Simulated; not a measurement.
All-electron atom: Hg+ in [Xe] 4f14 5d7.5 6s2 6p1.5 (fractional occupations, a model configuration).

Method: scalar-relativistic Kohn-Sham, PBE, spin-unpolarised, spherical densities, point nucleus; computed with a radial shooting solver on a logarithmic mesh with Libxc functionals.

Energy parts (eV):
| part | energy |
|---|---|
| total | -533922.46 |
| kinetic | 599565.07 |
| electron-nucleus | -1328725.82 |
| Hartree | 205289.66 |
| exchange-correlation | -10051.37 |

Orbitals (lengths in bohr, moments of r in powers of bohr; <r^-3> diverges for s and p1/2):
| orbital | occ. | eigenvalue (eV) | <r> | <r^-3> | <r^4> |
|---|---|---|---|---|---|
| 1s | 2 | -83209.77 | 0.01658 | - | 3.988e-07 |
| 2s | 2 | -14765.22 | 0.06991 | - | 0.00005817 |
| 2p | 6 | -12732.89 | 0.06328 | 26790 | 0.00004760 |
| 3s | 2 | -3520.365 | 0.1806 | - | 0.002098 |
| 3p | 6 | -2933.323 | 0.1821 | 6158 | 0.002319 |
| 3d | 10 | -2316.488 | 0.1650 | 759.1 | 0.001782 |
| 4s | 2 | -790.8733 | 0.3992 | - | 0.04661 |
| 4p | 6 | -598.4514 | 0.4254 | 1493 | 0.06248 |
| 4d | 10 | -370.3550 | 0.4489 | 161.5 | 0.08560 |
| 4f | 14 | -117.4584 | 0.4819 | 31.75 | 0.1575 |
| 5s | 2 | -139.1635 | 0.8967 | - | 1.169 |
| 5p | 6 | -86.8841 | 1.027 | 266.6 | 2.104 |
| 5d | 7.5 | -27.9844 | 1.372 | 18.06 | 8.162 |
| 6s | 2 | -19.3756 | 2.306 | - | 54.17 |
| 6p | 1.5 | -10.3484 | 3.023 | 25.08 | 169.8 |

The highest occupied level is 6p at -10.348 eV. Summed over all electrons, <r^2> = 61.37 bohr^2, which gives a Langevin (diamagnetic) susceptibility term of -48.6 x 10^-6 cm^3/mol.

The calculation behind this took 0.17 s of wall time on one thread (processor not recorded).
